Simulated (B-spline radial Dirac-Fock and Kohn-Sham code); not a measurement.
Internal conversion coefficients of Sg at 2060 keV

Z = 106 (seaborgium), transition energy 2060 keV. These are calculated numbers from a radial atomic solver; the model is a Dirac-Hartree-Slater potential of the neutral atom with a Latter tail (no hole, which puts coefficients of high multipoles low close above an edge), finite nucleus with surface currents. Subshells that would emit electrons below 1 keV are left out, and so is internal pair formation.

| subshell | electron energy (keV) | E3 | E4 | E5 | M1 | M5 |
| --- | --- | --- | --- | --- | --- | --- |
| K | 1894.29 | 0.0101 | 0.0167 | 0.0252 | 0.0131 | 0.0814 |
| L1 | 2027.11 | 0.00215 | 0.00400 | 0.00676 | 0.00260 | 0.0224 |
| L2 | 2028.00 | 0.00101 | 0.00245 | 0.00507 | 0.000469 | 0.00743 |
| L3 | 2036.04 | 3.95e-05 | 8.38e-05 | 0.000207 | 7.99e-06 | 0.00125 |
| M1 | 2051.30 | 0.000539 | 0.00102 | 0.00176 | 0.000639 | 0.00584 |
| M2 | 2051.74 | 0.000283 | 0.000700 | 0.00146 | 0.000130 | 0.00215 |
| M3 | 2053.66 | 1.20e-05 | 2.58e-05 | 6.54e-05 | 2.35e-06 | 0.000408 |
| M4 | 2054.36 | 1.57e-07 | 6.81e-07 | 3.11e-06 | 1.45e-08 | 1.03e-05 |
| M5 | 2054.71 | 8.34e-08 | 1.54e-07 | 3.32e-07 | 3.31e-08 | 1.13e-06 |
| total |  | 0.0145 | 0.0257 | 0.0418 | 0.0173 | 0.124 |

Task: For a pure E4 transition, what fraction of decays emits a photon?

Result: 1/(1 + α) = 0.975 with the total α = 0.0257; the total includes the outer subshells that are not listed, and pair formation is not counted.
